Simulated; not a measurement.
Br I, configuration [Ar] 3d10 4s2 4p5. Calculated with a radial shooting solver on a logarithmic mesh with Libxc functionals: scalar-relativistic Kohn-Sham, BLYP, spin-polarised, spherical densities, finite nucleus; open shells are filled with parallel spins first; Fermi nuclear charge, rms radius 4.1629 fm.

Normalised radial functions P(r) = r R(r), r in bohr:

r	3p down
0.004871	0.0121
0.006343	0.0196
0.008326	0.0319
0.01093	0.0517
0.01434	0.0827
0.01883	0.1300
0.02471	0.1996
0.03244	0.2972
0.04258	0.4238
0.05589	0.5703
0.07336	0.7077
0.09629	0.7796
0.1254	0.7111
0.1646	0.4244
0.216	-0.0935
0.2835	-0.7313
0.3722	-1.2585
0.4885	-1.4443
0.6412	-1.2343
0.8417	-0.7977
1.105	-0.3809
1.45	-0.1278
1.888	-0.0294
2.478	-0.0038
3.253	-0.0002
4.27	0.0000
5.605	0.0000
7.357	0.0000

3p down: eigenvalue -173.18 eV, 1 radial node at r = 0.207 bohr, <r> = 0.564 bohr, 90 % of the charge inside 0.862 bohr.

Timing: the run behind this took 0.26 s (wall time) on one thread of Arm Neoverse N1. The host was shared with other jobs, which can slow a run.
